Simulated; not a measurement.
A set of 12 reactions (group exchange), with CCSD(T)/CBS values in kJ/mol:

```json
{"reaction": "`NB(O)[TeH]` + `C=CC=C` → `C=CC(=C)[TeH]` + `NBO`", "ΔE": "60.7"}
{"reaction": "`COC(F)[TeH]` + `[OH][GeH3]` → `[OH][GeH2][TeH]` + `COCF`", "ΔE": "-123.7"}
{"reaction": "`[SiH3]B(Cl)[SeH]` + `NBF` → `NB(F)[SeH]` + `[SiH3]BCl`", "ΔE": "41.1"}
{"reaction": "`[SiH3]B(Cl)[SeH]` + `CS[SiH3]` → `CS[SiH2][SeH]` + `[SiH3]BCl`", "ΔE": "19.1"}
{"reaction": "`CN([SiH2]F)[SiH](O)O` + `C[SiH](N)S` → `C[Si](C)(N)S` + `O[SiH](O)N[SiH2]F`", "ΔE": "-95.8"}
{"reaction": "`[NH2][AlH][SiH2][TeH]` + `OC=S` → `OC(=S)[TeH]` + `[NH2][AlH][SiH3]`", "ΔE": "97.1"}
{"reaction": "`B[CH2][AlH][CH3]` + `Br/C=C/I` → `[CH3][AlH]/[CH]=C/I` + `BCBr`", "ΔE": "3.4"}
{"reaction": "`BSBS` + `C/C=N/C` → `BN=CC` + `CSBS`", "ΔE": "-46.7"}
{"reaction": "`C#CCC[SiH3]` + `CNB(C)Cl` → `CNB(C)[SiH3]` + `C#CCCCl`", "ΔE": "160.3"}
{"reaction": "`C#C[SiH2][GeH3]` + `N=CF` → `N=[C](F)[GeH3]` + `C#C[SiH3]`", "ΔE": "35.7"}
{"reaction": "`F[SiH]([SiH3])[CH2][AlH2]` + `C/C=C(\\C)Br` → `C/C=[C](\\[AlH2])Br` + `CC[SiH](F)[SiH3]`", "ΔE": "27.0"}
{"reaction": "`CC(C)BO` + `FCCl` → `OBC(F)Cl` + `CCC`", "ΔE": "-13.4"}
```

Isolated molecules relaxed with PBE0-D4/def2-TZVP; ΔE leaves out vibrations. CCSD(T)/CBS adds triple-zeta CCSD(T) − MP2 to the extrapolated MP2 energy (def2 sets, frozen cores). This one scheme is used for every species. Double bonds are as drawn, so ΔE can hold a change between cis and trans. Functionals use def2-TZVPP. B3LYP here is the variant with VWN-RPA as its local correlation; programs differ in this. Elements past krypton have def2 core potentials. For Br, Ge, I, Se, Te outer-core shells are correlated without core-valence functions, which leaves a few kJ/mol of doubt a bond. Scalar relativity is left out up to krypton. Each species was taken in one conformer, which may not be the lowest. Close contacts that the SMILES don't draw, and that count in the energies: Br···B 2.32 Å in `BCBr`.

**Question.** Give the mean, mean absolute and largest difference (level minus CCSD(T)/CBS, kJ/mol) for: PBE-D4, r2SCAN-D4, PBE0-D4, B3LYP-D4, ωB97M-V, r2SCAN, PBE0, B3LYP, HF/def2-TZVPP, SCS-MP2/def2-TZVPP, CCSD/def2-TZVPP, CCSD(T)/def2-TZVPP, SCS-MP2/def2-QZVPP, MP2/CBS(def2). (An estimate is asked.)

**Answer.** The program gave:
```tsv
level	mean	mean absolute	largest
PBE-D4	-0.8	5.8	-16.9
r2SCAN-D4	-0.6	4.1	-14.0
PBE0-D4	0.8	4.4	-9.3
B3LYP-D4	-2.0	3.6	-13.9
ωB97M-V	0.2	3.1	-6.6
r2SCAN	-0.8	4.3	-14.1
PBE0	0.2	4.6	9.4
B3LYP	-2.9	5.1	-14.0
HF/def2-TZVPP	-1.5	11.0	-26.1
SCS-MP2/def2-TZVPP	-0.2	3.1	-5.4
CCSD/def2-TZVPP	0.3	2.2	-5.1
CCSD(T)/def2-TZVPP	0.2	1.5	3.4
SCS-MP2/def2-QZVPP	-0.3	2.5	5.5
MP2/CBS(def2)	0.7	3.1	10.2
```

The largest T1 diagnostic in the set is 0.018, for `OC=S` (customary mark 0.02).

CCSD(T)/CBS is a level of theory with its own doubt, and the functionals carry their triple-zeta basis error, so these figures describe this set and don't rank the functionals.

Wall times of runs on species here (5 to 15 atoms): PBE-D4/def2-TZVPP single point (46 runs), 0.4 to 14 s each on 2 to 4 threads, plus one NVIDIA H100 GPU for 2 of the runs; B3LYP-D4/def2-TZVPP single point (46 runs), 0.55 to 13 s each on 2 to 4 threads, plus one NVIDIA H100 GPU for 2 of the runs; B97M-V/def2-TZVPP single point (32 runs), 1.1 to 13 s each on 2 to 4 threads; MP2/def2-QZVPP single point (39 runs), 4.9 to 40 s each on 2 to 4 threads, plus one NVIDIA H100 GPU for 2 of the runs; CCSD(T)/def2-QZVPP single point (7 runs), 5.5 s to 5.7 min each on 2 to 4 threads, plus one NVIDIA H100 GPU for 2 of the runs; PBE0-D4/def2-TZVP vibrational analysis (32 runs), 9.5 s to 4.4 min each on 2 to 4 threads. They ran on various AMD EPYC, Arm Neoverse and Intel Xeon processors (where recorded). Some hosts and some GPUs were shared, so the times are rough. The program was a development build.
